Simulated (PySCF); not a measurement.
Ga(H)(Cl)2(OH2) (Cl2GaH3O), SMILES O.[Cl][GaH][Cl] (of its parts, which are bonded in the computed structure), neutral, multiplicity 1.

Geometry: PBE-D3(BJ)/def2-SVP. The structure was generated by enumeration; whether it is a known compound was not checked.

The numbers are results of PySCF with PBE-D3(BJ)/def2-SVP, not measurements.

Frequencies are harmonic and unscaled.

Computed harmonic wavenumbers and intensities:
```tsv
mode	ν (cm⁻¹)	IR (km/mol)	moving atoms (share of kinetic energy)
1	102	0.0	O 50 %, Cl 24 %, H 16 %, Ga 9 %
2	121	5.9	Cl 73 %, Ga 16 %, O 9 %
3	152	37.7	Cl 32 %, Ga 30 %, O 26 %, H 11 %
4	301	44.5	H 95 %
5	311	23.8	O 61 %, Ga 23 %, Cl 10 %
6	379	17.4	Cl 68 %, Ga 21 %, O 11 %
7	393	89.9	Cl 61 %, Ga 35 %
8	516	3.6	H 93 %
9	570	57.4	H 96 %
10	629	431.4	H 86 %, O 12 %
11	679	46.8	H 89 %
12	1566	55.1	H 93 %
13	1994	100.3	H 99 %
14	3553	38.0	H 96 %
15	3639	141.0	H 93 %
```
